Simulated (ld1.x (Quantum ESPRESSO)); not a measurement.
# Logarithmic derivatives: Am (Z = 95), TM semilocal

```json
{
 "Element": "Am",
 "Generator": "ld1.x (Quantum ESPRESSO) 7.5",
 "Type": "norm-conserving Troullier–Martins (semilocal form)",
 "Functional": "PBE",
 "Relativity": "scalar-relativistic",
 "Frozen core": "[Xe] 4f14 5d10 5f6",
 "Valence charge": "11",
 "Reference configuration": "6s2 6p6 6d2 7s1 7p0",
 "Partial waves": "6s (bound): rc 1.50 bohr; 6d (bound): rc 3.85 bohr; 6p (bound): rc 2.15 bohr",
 "Local potential": "the p channel",
 "Core correction": "none"
}
```

Occupied shells without a wave of their own: 7s. They enter only through the test configuration that unscreens the potential.

The phase is arctan(r·u′/u) with u = r·R(r), unwrapped; energies in Ry, scanned from -6 to 5 Ry. A pole is an energy at which the radial function vanishes at the test radius. The pseudo phase is shifted by a multiple of π to meet the all-electron one at the reference energy, and phase errors are pseudo minus all-electron; the curves can meet again beyond the range given. Levels narrower than the energy grid can be missing from the lists of poles. n/a: not evaluated, since a narrow level or a reset projector energy made the automatic matching unsafe.

```tsv
channel	radius (bohr)	reference energy (Ry)	poles, all-electron	poles, pseudo	unbroken range about the reference energy with phases within 0.05 rad	phase error 1 Ry above the reference energy (rad)
s	4.22	-3.91	0.27, 3.67	0.25, 3.54	n/a	n/a
p	4.22	-1.81	-1.80, 1.15, 4.92	-1.80, 1.08, 4.44	below 0.0	-0.001
d	4.22	-0.13	0.11, 2.62	0.11, 2.59	below 1.1	+0.017
```

Phases in the p channel:

| E (Ry) | all-electron | pseudo |
| --- | --- | --- |
| -6.00 | 1.471 | 1.471 |
| -5.48 | 1.466 | 1.466 |
| -4.96 | 1.461 | 1.461 |
| -4.44 | 1.454 | 1.454 |
| -3.92 | 1.446 | 1.446 |
| -3.40 | 1.435 | 1.435 |
| -2.88 | 1.421 | 1.421 |
| -2.36 | 1.401 | 1.401 |
| -1.84 | 1.211 | 1.211 |
| -1.32 | -1.791 | -1.791 |
| -0.80 | -1.876 | -1.877 |
| -0.28 | -2.150 | -2.159 |
| 0.24 | -4.002 | -4.057 |
| 0.76 | -4.601 | -4.617 |
| 1.28 | -4.739 | -4.755 |
| 1.80 | -4.838 | -4.871 |
| 2.32 | -5.016 | -5.177 |
| 2.84 | -6.355 | -7.279 |
| 3.36 | -7.591 | -7.699 |
| 3.88 | -7.748 | -7.797 |
| 4.40 | -7.813 | -7.851 |
| 4.92 | -7.854 | -7.896 |

The calculation behind this needed 2.8 s of wall time on one thread (processor not recorded).
